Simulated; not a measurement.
The numbers below are computed, except where a source is named.
Tb IV, configuration [Kr] 4d10 4f8 5s2 5p5.5 6s0.5 (fractional occupations, a model configuration). Code: a radial shooting solver on a logarithmic mesh with Libxc functionals. Model: scalar-relativistic Kohn-Sham, BLYP, spin-polarised, spherical densities, point nucleus; open shells are filled with parallel spins first (spin-orbit coupling, left out, can overturn this in heavy ions).

Normalised radial functions P(r) = r R(r), r in bohr:

r         5s down  5p down
0.001207   0.0526   0.0014
0.001623   0.0662   0.0024
0.0022     0.0829   0.0039
0.002957   0.1016   0.0065
0.004008   0.1225   0.0109
0.005388   0.1424   0.0179
0.007245   0.1582   0.0289
0.009818   0.1639   0.0466
0.0132     0.1505   0.0723
0.01789    0.1069   0.1088
0.02405    0.0279   0.1531
0.03234   -0.0828   0.1980
0.04383   -0.2009   0.2247
0.05892   -0.2605   0.1997
0.07986   -0.1889   0.0884
0.1074     0.0341  -0.0992
0.1444     0.2981  -0.2815
0.1956     0.3579  -0.2986
0.263      0.0434  -0.0442
0.3565    -0.4336   0.3459
0.4793    -0.5146   0.4744
0.6444     0.0157   0.1234
0.8733     0.7471  -0.5021
1.174      1.0410  -0.9082
1.591      0.7942  -0.8697
2.139      0.3746  -0.5356
2.876      0.1053  -0.2126
3.898      0.0147  -0.0471
5.241      0.0009  -0.0053
7.103      0.0000  -0.0002
9.55       0.0000  0.0000

5s down: eigenvalue -77.096 eV, 4 radial nodes at r = 0.0261, 0.103, 0.270, 0.640 bohr, <r> = 1.30 bohr, 90 % of the charge inside 1.87 bohr. 5p down: eigenvalue -53.481 eV, 3 radial nodes at r = 0.0928, 0.272, 0.686 bohr, <r> = 1.51 bohr, 90 % of the charge inside 2.20 bohr.

Run time: the run behind this took 0.47 s (wall time) on one thread (processor not recorded).
